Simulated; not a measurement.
Q: Charge is removed step by step from the 2p1/2 level of C+, starting from [He] 2s2 2p(1/2: 1, 3/2: 0). Calculated with a radial shooting solver on a logarithmic mesh with Libxc functionals: Dirac Kohn-Sham, PBEsol, spin-unpolarised, spherical densities, point nucleus. At the starting occupation the eigenvalue is -16.912 eV. Estimate the energy to remove one whole electron from this level, the eigenvalue at the end, and how far E(n) bends from a straight line.

A: Delta-SCF 24.026 eV; final eigenvalue -31.586 eV; the deviation from the straight line is -1.836 eV at 0.5 electron removed, the largest on the grid computed. Slater's transition state (half an electron removed) gives 23.915 eV. Integrating minus the eigenvalue over the occupation (Janak's theorem) gives 24.026 eV. The mean slope of the eigenvalue, de/dn, is 14.7 eV per electron. Ionisation energy of C+ in the NIST Atomic Spectra Database: 24.383 eV (measured).

Beside tabulated values, note that spin-unpolarised runs miss the spin-polarisation part of the exchange energy of open shells.

Timing: 9 timed runs behind this took 0.05 to 0.06 s of wall time each (median 0.06 s), on one thread (processor not recorded).
